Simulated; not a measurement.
A set of 12 reactions (redistribution), with CCSD(T)/CBS values in kJ/mol:

```
                                                                                       reaction     ΔE
                        `BN[CH2][GaH2]` + `C=C[CH2][GeH3]` → `B[CH2][GeH3]` + `C=CN[CH2][GaH2]`   87.2
  `C[N](C)[Zn][OH]` + `[OH][Ti]([OH])([F])[Cl]` → `C[N](C)[Zn][F]` + `[OH][Ti]([OH])([OH])[Cl]`    8.1
                      `CN[SiH2][AsH2]` + `N[SiH](C=O)CCl` → `CN[SiH2]CCl` + `N[SiH]([AsH2])C=O`   -0.4
                          `CO[SiH2][SiH2]F` + `B[Se][GeH3]` → `CO[SiH2][GeH3]` + `B[Se][SiH2]F`  -34.8
                    `C[SiH2][Zn][F]` + `C[CH2][Ge][NH2]` → `C[SiH2][Zn][NH2]` + `C[CH2][Ge][F]`   39.4
            `BCS[SiH2][SiH3]` + `C=C(C)[SiH2][SiH3]` → `C=C([SiH3])[SiH2][SiH3]` + `BCS[SiH2]C`  -38.2
              `BCS[SiH2][SiH3]` + `C[C](=O)[GeH2][F]` → `CC(=O)[SiH2][SiH3]` + `BC[S][GeH2][F]`    1.3
                `[NH2][Ga]1[CH2][Se]1` + `ClC1=N[SiH2]1` → `[CH2]1[GaH][Se]1` + `N[SiH]1N=C1Cl`  -45.4
                       `C[SiH2][Zn][F]` + `C[SiH2]C(C)S` → `C[CH](S)[Zn][F]` + `C[SiH2][SiH2]C`   56.5
        `[OH][GeH2][S][GaH2]` + `CC[SiH2][SiH3]` → `[SiH3][SiH2][CH2][GaH2]` + `C[S][GeH2][OH]`  140.5
`[AlH2][c]1ccccc1` + `[F][Sn]([F])([F])[SiH3]` → `[AlH2][SiH3]` + `[F][Sn]([F])([F])[c]1ccccc1`   51.0
        `[SiH3]C[SiH2][SbH2]` + `C[SiH]([AlH2])Cl` → `[AlH2][SiH2]C[SiH3]` + `C[SiH](Cl)[SbH2]`  -13.5
```

Gas-phase electronic energies from the program, PBE0-D4/def2-TZVP geometries. CCSD(T)/CBS adds triple-zeta CCSD(T) − MP2 to the extrapolated MP2 energy (def2 sets, frozen cores). This one scheme is used for every species. DFT in def2-TZVPP. B3LYP here is the variant with VWN-RPA as its local correlation; programs differ in this. def2 core potentials past Kr. For As, Ga, Ge, Sb, Se, Sn, Ti outer-core shells are correlated without core-valence functions, which leaves a few kJ/mol of doubt a bond. Scalar relativity is left out up to krypton. Each species was taken in one conformer, which may not be the lowest. Close contacts that the SMILES don't draw, and that count in the energies: Ga···O 2.10 Å in `[OH][GeH2][S][GaH2]`.

Q: Give the mean, mean absolute and largest difference (level minus CCSD(T)/CBS, kJ/mol) for: ωB97X-V, ωB97M-V, B2PLYP, PBE, B3LYP, HF/def2-TZVPP, MP2/def2-TZVPP, SCS-MP2/def2-TZVPP, CCSD/def2-TZVPP, HF/def2-QZVPP, SCS-MP2/def2-QZVPP, HF/CBS(def2), MP2/CBS(def2), CCSD/CBS(def2). (Best estimate.)

A: the program gave:
```csv
level,mean,mean absolute,largest
ωB97X-V,0.3,3.1,-7.7
ωB97M-V,-0.1,4.6,8.3
B2PLYP,0.9,3.2,6.0
PBE,-1.0,6.7,15.9
B3LYP,1.5,6.0,10.6
HF/def2-TZVPP,4.1,8.4,26.0
MP2/def2-TZVPP,-0.4,3.2,-8.7
SCS-MP2/def2-TZVPP,0.8,3.0,-5.4
CCSD/def2-TZVPP,0.9,3.0,5.3
HF/def2-QZVPP,4.0,8.5,27.5
SCS-MP2/def2-QZVPP,0.8,2.2,-6.2
HF/CBS(def2),4.0,8.5,27.7
MP2/CBS(def2),-0.6,2.6,-7.5
CCSD/CBS(def2),0.8,1.5,6.8
```

The largest T1 diagnostic in the set is 0.024, for `[OH][Ti]([OH])([OH])[Cl]` (customary mark 0.02).

CCSD(T)/CBS is a level of theory with its own doubt, and the functionals carry their triple-zeta basis error, so these figures describe this set and don't rank the functionals.

Wall times of runs on species here (6 to 15 atoms): PBE0-D4/def2-TZVPP single point (46 runs), 1.1 to 13 s each on 2 to 5 threads, plus one NVIDIA H100 GPU for 5 of the runs; wB97X-V/def2-TZVPP single point (46 runs), 2.5 to 18 s each on 2 to 5 threads, plus one NVIDIA H100 GPU for 5 of the runs; B97M-V/def2-TZVPP single point (34 runs), 2.6 to 16 s each on 2 to 5 threads, plus one NVIDIA H100 GPU for one of the runs; MP2/def2-QZVPP single point (40 runs), 5.5 to 43 s each on 2 to 5 threads, plus one NVIDIA H100 GPU for 5 of the runs; PBE0-D4/def2-TZVP relaxation (46 runs), 5 s to 5.6 min each on 2 to 5 threads, plus one NVIDIA H100 GPU for 6 of the runs; PBE0-D4/def2-TZVP vibrational analysis (34 runs), 39 s to 5.7 min each on 2 to 5 threads, plus one NVIDIA H100 GPU for one of the runs. They ran on various AMD EPYC, Arm Neoverse and Intel Xeon processors (where recorded). Some hosts and some GPUs were shared, so the times are rough. The program was a development build.
